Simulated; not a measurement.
All-electron atom: Nd3+ in [Xe] 4f3.

Calculated with a radial shooting solver on a logarithmic mesh with Libxc functionals: scalar-relativistic Kohn-Sham, exchange-only B88, spin-unpolarised, spherical densities, finite nucleus; Fermi nuclear charge, rms radius 4.9123 fm.

Energy parts (hartree):
part                   energy
total              -9619.7940
kinetic            10240.7693
electron-nucleus  -23305.3728
Hartree             3663.7171
exchange            -218.9075

Orbitals (lengths in bohr, moments of r in powers of bohr; r(90%) holds 90 % of the orbital's charge):
[
 {"orbital": "1s", "occ.": "2", "eigenvalue (hartree)": "-1596.106", "<r>": "0.02363", "<r^2>": "0.0007599", "<1/r>": "66.04", "r(90%)": "0.0426"},
 {"orbital": "2s", "occ.": "2", "eigenvalue (hartree)": "-259.0745", "<r>": "0.1010", "<r^2>": "0.01203", "<1/r>": "15.26", "r(90%)": "0.156"},
 {"orbital": "2p", "occ.": "6", "eigenvalue (hartree)": "-231.7383", "<r>": "0.08879", "<r^2>": "0.009623", "<1/r>": "14.39", "r(90%)": "0.145"},
 {"orbital": "3s", "occ.": "2", "eigenvalue (hartree)": "-57.06987", "<r>": "0.2664", "<r^2>": "0.08106", "<1/r>": "5.561", "r(90%)": "0.391"},
 {"orbital": "3p", "occ.": "6", "eigenvalue (hartree)": "-48.44808", "<r>": "0.2645", "<r^2>": "0.08109", "<1/r>": "5.255", "r(90%)": "0.396"},
 {"orbital": "3d", "occ.": "10", "eigenvalue (hartree)": "-36.47672", "<r>": "0.2418", "<r^2>": "0.06881", "<1/r>": "4.987", "r(90%)": "0.377"},
 {"orbital": "4s", "occ.": "2", "eigenvalue (hartree)": "-12.20975", "<r>": "0.6064", "<r^2>": "0.4148", "<1/r>": "2.331", "r(90%)": "0.871"},
 {"orbital": "4p", "occ.": "6", "eigenvalue (hartree)": "-9.37996", "<r>": "0.6416", "<r^2>": "0.4680", "<1/r>": "2.149", "r(90%)": "0.933"},
 {"orbital": "4d", "occ.": "10", "eigenvalue (hartree)": "-5.35477", "<r>": "0.7033", "<r^2>": "0.5736", "<1/r>": "1.882", "r(90%)": "1.06"},
 {"orbital": "5s", "occ.": "2", "eigenvalue (hartree)": "-2.43143", "<r>": "1.437", "<r^2>": "2.316", "<1/r>": "0.9217", "r(90%)": "2.06"},
 {"orbital": "5p", "occ.": "6", "eigenvalue (hartree)": "-1.72018", "<r>": "1.650", "<r^2>": "3.070", "<1/r>": "0.7916", "r(90%)": "2.39"},
 {"orbital": "4f", "occ.": "3", "eigenvalue (hartree)": "-1.08170", "<r>": "0.9764", "<r^2>": "1.228", "<1/r>": "1.337", "r(90%)": "1.67"},
 {"orbital": "5d", "occ.": "0", "eigenvalue (hartree)": "-0.84956", "<r>": "2.301", "<r^2>": "6.062", "<1/r>": "0.5561", "r(90%)": "3.44"},
 {"orbital": "6s", "occ.": "0", "eigenvalue (hartree)": "-0.76198", "<r>": "3.328", "<r^2>": "12.32", "<1/r>": "0.3854", "r(90%)": "4.71"},
 {"orbital": "6p", "occ.": "0", "eigenvalue (hartree)": "-0.59049", "<r>": "3.919", "<r^2>": "17.12", "<1/r>": "0.3269", "r(90%)": "5.56"}
]

The highest occupied level is 4f at -29.435 eV. For comparison, the ionisation energy in NIST's Atomic Spectra Database is 40.60 eV (semi-empirical). In exact Kohn-Sham theory the highest level is minus the ionisation energy, but local and semilocal functionals leave it too shallow, through self-interaction and a potential that decays too fast; potentials with the right tail come closer.

Beside tabulated values, note that spin-unpolarised runs miss the spin-polarisation part of the exchange energy of open shells.

The calculation behind this took 0.15 s on one thread (processor not recorded).
